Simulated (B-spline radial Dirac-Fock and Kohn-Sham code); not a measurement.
## What relativity does to the binding energies of Am⁷⁹⁺

System: the Am⁷⁹⁺ ion, 1s2 2s2 2p6 3s2 3p4.

Both columns are ΔSCF binding energies of the configuration average from a radial atomic solver: non-relativistic Hartree-Fock with a point nucleus, and Dirac-Fock with a finite nucleus and the Coulomb interaction alone, averaged over the two j levels with weights 2j+1.

| shell | Hartree-Fock (eV) | Dirac-Fock (eV) | shift (eV) | shift (%) |
| --- | --- | --- | --- | --- |
| 1s | 115213.3 | 133303.3 | +18090.01 | +15.70 |
| 2s | 25858.2 | 31122.7 | +5264.48 | +20.36 |
| 3s | 10734.8 | 12371.3 | +1636.55 | +15.25 |
| 3p | 10524.5 | 11259.0 | +734.50 | +6.98 |

Relativity binds 1s, 2s, 3s, 3p more strongly, among those listed most of all 2s in relative terms.

Values without a named source are computed, but for edge energies of neutral atoms, which are taken from tables.
